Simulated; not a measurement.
Reactions of C2H6O2Si (`COC(=O)[SiH3]`).

Program: an electronic-structure code. Geometries: PBE0-D4/def2-TZVP. ΔE: electronic, gas phase. CBS: MP2 limit from def2 TZ/QZ plus the TZ coupled-cluster correction, frozen cores. This one scheme is used for every species. For Br, Ga outer-core shells are correlated without core-valence functions, which leaves a few kJ/mol of doubt a bond. Scalar relativity is left out up to krypton. Each species was taken in one conformer, which may not be the lowest.

**Question.** Order these by ΔE at CCSD(T)/CBS, lowest first. (Best estimate.)
A. `COC(=O)[SiH3]` → `COC=O` + `[SiH2]`
B. `COC(=O)[SiH3]` + `O[Si](F)(F)Br` → `F[Si](F)([SiH3])Br` + `COC(=O)O`
C. `COC(=O)[SiH3]` + `[OH][GaH][SH]` → `[OH][GaH][S][SiH3]` + `COC=O`
D. `COC(=O)[SiH3]` → `O=COC[SiH3]`
E. `COC(=O)[SiH3]` → `[SiH3]OC1CO1`
F. `COC(=O)[SiH3]` → `CO[Si]OC`
G. `COC(=O)[SiH3]` + CH₃NH₂ → `CNC(=O)[SiH3]` + CH₃OH

**Answer.** F (-127.5 kJ/mol), C (-78.4 kJ/mol), G (-7.7 kJ/mol), D (+5.4 kJ/mol), E (+16.4 kJ/mol), B (+103.9 kJ/mol), A (+220.8 kJ/mol).

Largest T1 diagnostic: 0.016, for `COC(=O)[SiH3]`.

Wall times of runs on species here (3 to 12 atoms): PBE0-D4/def2-TZVP relaxation (14 runs), 1.3 to 35 s each; PBE0-D4/def2-TZVP vibrational analysis (12 runs), 0.9 s to 3 min each. They ran on 2 to 4 threads of various AMD EPYC, Arm Neoverse and Intel Xeon processors (where recorded). Some hosts were shared, and the program was a development build.
